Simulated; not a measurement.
Reactions of C2H9FSi2 (`CC(F)[SiH2][SiH3]`).

Gas-phase electronic energies from the program, PBE0-D4/def2-TZVP geometries. CBS: MP2 limit from def2 TZ/QZ plus the TZ coupled-cluster correction, frozen cores. This one scheme is used for every species. Functionals use def2-TZVPP. For Ge, Se outer-core shells are correlated without core-valence functions, which leaves a few kJ/mol of doubt a bond. Scalar relativity is left out up to krypton. Each species was taken in one conformer, which may not be the lowest.

```
                                                                reaction  CCSD(T)/CBS(def2) (eV)
                 `CC(F)[SiH2][SiH3]` + `CSS` → `CSS[SiH2][SiH3]` + `CCF`                   -0.89
            `CC(F)[SiH2][SiH3]` + `B[SeH]` → `B[Se][SiH2][SiH3]` + `CCF`                       ?
`CC(F)[SiH2][SiH3]` + `[OH][Ge][F]` → `[F][Ge][O][SiH3]` + `CC(F)[SiH3]`                   -0.97
   `CC(F)[SiH2][SiH3]` + `N[SiH](O)O` → `CO[SiH](N)O` + `FC[SiH2][SiH3]`                       ?
       `CC(F)[SiH2][SiH3]` + `O[SiH2]O` → `O[SiH2]O[SiH2][SiH3]` + `CCF`                   -1.24
                     `CC(F)[SiH2][SiH3]` + NH₃ → `N[SiH2][SiH3]` + `CCF`                   -0.62
               `CC(F)[SiH2][SiH3]` + CH₃NH₂ → `CNC(C)F` + `[SiH3][SiH3]`                   -0.13
```

(1) Fill in the missing values. (Best estimate.)

Largest T1 diagnostic: 0.015, for `[OH][Ge][F]`.

Answers

(1) The calculation gave: `CC(F)[SiH2][SiH3]` + `B[SeH]` → `B[Se][SiH2][SiH3]` + `CCF`: -0.88 eV; `CC(F)[SiH2][SiH3]` + `N[SiH](O)O` → `CO[SiH](N)O` + `FC[SiH2][SiH3]`: +0.75 eV.

Wall-clock times of runs on species here (4 to 14 atoms): PBE0-D4/def2-TZVPP single point (19 runs), 0.46 to 7.5 s each; PBE0-D4/def2-TZVP vibrational analysis (13 runs), 7.5 s to 3.2 min each. They ran on 2 to 4 threads of various AMD EPYC, Arm Neoverse and Intel Xeon processors (where recorded). Some hosts were shared, so the times are rough. The program was a development build.
